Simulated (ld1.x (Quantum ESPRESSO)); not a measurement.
## Building the PAW potential for Tm (Z = 69) (PBEsol, scalar-relativistic).

The input file (ld1.x (Quantum ESPRESSO) 7.5):

```
&input
   title='Tm', zed=69., rel=1, dft='PBESOL', iswitch=3,
   config='[Xe] 4f12 5d1 6s1 6p0',
   nld=3, rlderiv=2.85, eminld=-7.0, emaxld=5.0, deld=0.02
 /
 &inputp
   pseudotype=3, lpaw=.true., tm=.true., lloc=-1, rcloc=1.60,
   nlcc=.true., new_core_ps=.true., rcore=1.60,
   which_augfun='BESSEL', rmatch_augfun=1.50,
   file_pseudopw='Tm.UPF', file_wfcaegen='ae.wfc', file_wfcncgen='nc.wfc', file_beta='beta', file_chi='chi', file_wfcusgen='us.wfc'
 /
6
5S  1  0   2.00   0.00  1.55  2.05  0.0
6S  2  0   1.00   0.00  1.55  2.05  0.0
5P  2  1   6.00   0.00  1.90  2.60  0.0
6P  3  1   0.00   0.00  1.90  2.60  0.0
5D  3  2   1.00   0.00  2.15  2.50  0.0
5D  3  2   0.00   0.65  2.15  2.50  0.0
 &test
   configts(1)='5s2 5p6 5d1 6s1 6p0'
 /
```

Command:

```bash
ld1.x < Tm.in > Tm.out
```

The program printed (shortened: banner, matrices, multipoles, cross overlaps and the repeated all-electron block are left out):

```
Program LD1 v.7.5
     --------------------------- All-electron run ----------------------------

     Tm
     scalar relativistic calculation

     atomic number is 69.00
     dft =PBESOL   lsd =0 sic =0 latt =0  beta=0.20 tr2=1.0E-14
     Exchange-correlation= PBESOL
                           (   1   4  10   8   0   0   0)
     mesh =1269 r(mesh) = 101.07810 a.u. xmin = -7.00 dx = 0.01250
     1 Ry =  13.60569312 eV, c = 137.03599908

     n l     nl                  e(Ry)          e(Ha)          e(eV)
     1 0     1S 1( 2.00)     -4357.1526     -2178.5763    -59282.0807
     2 0     2S 1( 2.00)      -735.9925      -367.9963    -10013.6888
     2 1     2P 1( 6.00)      -649.9841      -324.9921     -8843.4843
     3 0     3S 1( 2.00)      -166.2373       -83.1187     -2261.7741
     3 1     3P 1( 6.00)      -140.1992       -70.0996     -1907.5078
     4 0     4S 1( 2.00)       -33.5684       -16.7842      -456.7214
     4 1     4P 1( 6.00)       -25.0031       -12.5016      -340.1850
     3 2     3D 1(10.00)      -108.0492       -54.0246     -1470.0840
     5 0     5S 1( 2.00)        -4.7284        -2.3642       -64.3334
     5 1     5P 1( 6.00)        -2.7228        -1.3614       -37.0454
     4 2     4D 1(10.00)       -13.6326        -6.8163      -185.4804
     4 3     4F 1(12.00)        -1.1930        -0.5965       -16.2321
     5 2     5D 1( 1.00)        -0.5932        -0.2966        -8.0711
     6 0     6S 1( 1.00)        -0.7315        -0.3657        -9.9521
     6 1     6P 1( 0.00)        -0.4342        -0.2171        -5.9081

     final scf error:  9.1E-15 reached in  41 iterations

     Etot =  -27125.495582 Ry,  -13562.747791 Ha, -369061.168693 eV

     Ekin =   29485.797925 Ry,   14742.898962 Ha,  401174.718048 eV
     Encl =  -66618.430418 Ry,  -33309.215209 Ha, -906389.920600 eV
     Eh   =   10567.746777 Ry,    5283.873388 Ha,  143781.519647 eV
     Exc  =    -560.609865 Ry,    -280.304933 Ha,   -7627.485789 eV

     normalization and overlap integrals

     s(1S/1S) =  1.000000  <r> =   0.0200  <r2> =    0.0005  r(max) =   0.0126
     s(2S/2S) =  1.000000  <r> =   0.0849  <r2> =    0.0085  r(max) =   0.0718
     s(2P/2P) =  1.000000  <r> =   0.0754  <r2> =    0.0069  r(max) =   0.0588
     s(3S/3S) =  1.000000  <r> =   0.2211  <r2> =    0.0558  r(max) =   0.2026
     s(3P/3P) =  1.000000  <r> =   0.2204  <r2> =    0.0563  r(max) =   0.2001
     s(4S/4S) =  1.000000  <r> =   0.4975  <r2> =    0.2795  r(max) =   0.4623
     s(4P/4P) =  1.000000  <r> =   0.5279  <r2> =    0.3171  r(max) =   0.4860
     s(3D/3D) =  1.000000  <r> =   0.1999  <r2> =    0.0469  r(max) =   0.1638
     s(5S/5S) =  1.000000  <r> =   1.2132  <r2> =    1.6575  r(max) =   1.0815
     s(5P/5P) =  1.000000  <r> =   1.4357  <r2> =    2.3465  r(max) =   1.2410
     s(4D/4D) =  1.000000  <r> =   0.5701  <r2> =    0.3773  r(max) =   0.4983
     s(4F/4F) =  1.000000  <r> =   0.7571  <r2> =    0.7598  r(max) =   0.4921
     s(5D/5D) =  1.000000  <r> =   2.5003  <r2> =    7.5464  r(max) =   1.8283
     s(6S/6S) =  1.000000  <r> =   3.4252  <r2> =   13.2094  r(max) =   2.9769
     s(6P/6P) =  1.000000  <r> =   4.4588  <r2> =   22.4441  r(max) =   3.8705

     ------------------------ End of All-electron run ------------------------

     --------------------- Generating PAW atomic setup --------------------

      Generating local potential from pseudized AE potential:
      Matching radius rcloc =   1.6000

      Local pseudo, rcloc= 1.593 Estimated cut-off energy=     9.63 Ry

      Computing core charge for nlcc:

       r > 1.61 : true rho core
      Core charge pseudized with two Bessel functions
      Integrated core pseudo-charge :   5.48
      Wfc-us  5S rcutus= 2.046  Estimated cut-off energy=    13.33 Ry
      Wfc-us  6S rcutus= 2.046  Estimated cut-off energy=    27.09 Ry
      Wfc-us  5P rcutus= 2.627  Estimated cut-off energy=    12.67 Ry
      Wfc-us  6P rcutus= 2.627  Estimated cut-off energy=    23.88 Ry
      Wfc-us  5D rcutus= 2.499  Estimated cut-off energy=    18.24 Ry
      Wfc-us  5D rcutus= 2.499  Estimated cut-off energy=    27.36 Ry

     Required augmentation: BESSEL   radius:    1.500000
     Suggested rho cutoff for augmentation:  43.22 Ry

     Estimated PAW energy = -625.144696 Ryd

     ------------------- End of pseudopotential generation -------------------

     Computing logarithmic derivative in   2.84956
     Computing logarithmic derivative in   2.84956
     Computing the partial wave expansion
     R is outside the sphere for l=    0 j= 0.00
     R is outside the sphere for l=    0 j= 0.00
     R is outside the sphere for l=    1 j= 0.00
     R is outside the sphere for l=    1 j= 0.00
     R is outside the sphere for l=    2 j= 0.00
     R is outside the sphere for l=    2 j= 0.00

     ---------------------- Testing the pseudopotential ----------------------

     Tm
     scalar relativistic calculation

     atomic number is 69.00   valence charge is 11.00
     dft = SLA  PW   PSX  PSC   lsd =0 sic =0 latt =0  beta=0.20 tr2=1.0E-14
     mesh =1269 r(mesh) = 101.07810 xmin = -7.00 dx = 0.01250

     n l     nl             e AE (Ry)        e PS (Ry)    De AE-PS (Ry)
     1 0     5S   1( 2.00)       -4.72842       -4.72838       -0.00004
     2 1     5P   1( 6.00)       -2.72278       -2.72275       -0.00003
     3 2     5D   1( 1.00)       -0.59322       -0.59320       -0.00001
     2 0     6S   1( 1.00)       -0.73146       -0.73146       -0.00001
     3 1     6P   1( 0.00)       -0.43423       -0.43423       -0.00000

     eps = 3.9E-15  iter = 90

     Etot =  -27125.495582 Ry,  -13562.747791 Ha, -369061.168693 eV
     Etotps =  -625.144684 Ry,    -312.572342 Ha,   -8505.526725 eV

     Ekin =     166.399566 Ry,      83.199783 Ha,    2263.981427 eV
     Encl =    -286.430588 Ry,    -143.215294 Ha,   -3897.086686 eV
     Ehrt =      55.496325 Ry,      27.748163 Ha,     755.065971 eV
     Ecxc =    -560.609987 Ry,    -280.304993 Ha,   -7627.487438 eV
     (Ecc =      -6.632015 Ry,      -3.316008 Ha,     -90.233163 eV)

     ---------------------- End of pseudopotential test ----------------------
```

The ghost test of this file was not conclusive. Its overlap operator is not positive definite in a basis up to 400 Ry (lowest eigenvalue p -0.42), so the file is unfit for use: the generalised eigenproblem breaks down once the basis is large enough, and its test numbers describe a broken file.

Generation and configuration tests took about 3.5 s on one core of a shared server CPU.
